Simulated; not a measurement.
`C=C[Si](O)([SiH3])[SiH3]` + NH₃ → `N[Si](O)([SiH3])[SiH3]` + `C=C`  (ligand exchange at the Si–C bond)

Gas-phase electronic energies from the program, PBE0-D4/def2-TZVP geometries. CCSD(T)/CBS is the MP2 limit (def2-TZVPP, def2-QZVPP) plus CCSD(T) − MP2 in def2-TZVPP, frozen cores. This one scheme is used for every species. Each species was taken in one conformer, which may not be the lowest.

| level | ΔE (kJ/mol) |
| --- | --- |
| MP2/def2-TZVPP | -47.4 |
| SCS-MP2/def2-TZVPP | -50.2 |

(1) What does CCSD(T)/CBS give? (Best estimate.)

Largest T1 diagnostic among the species: 0.013.

Answers

(1) The program gave: -50.0 kJ/mol. The listed levels differ from it by 2.6, -0.2 kJ/mol.

The D4 term adds +5.5 kJ/mol with B3LYP and +3.4 kJ/mol with PBE0; it sums over pairs of atoms, weighted by their polarisabilities, and B3LYP, whose exchange is more repulsive, gets the larger term. In def2-TZVPP, CCSD(T) changes the Hartree–Fock value by +13.5 kJ/mol (the triples alone add +2.6 kJ/mol) and MP2 changes it by +15.0 kJ/mol.

B3LYP here is the variant with VWN-RPA as its local correlation; programs differ in this.

CCSD(T)/CBS has its own doubt, a few kJ/mol and more with outer-core shells, so smaller differences from it don't rank the levels.

Wall-clock times of runs on species here: PBE0-D4/def2-TZVP vibrational analysis (3 runs), 7.5 s to 2.3 min each. They ran on 2 threads of AMD EPYC 7R13 (where recorded), plus one NVIDIA H100 GPU for one of the runs. Some shared hosts and GPUs; development build.
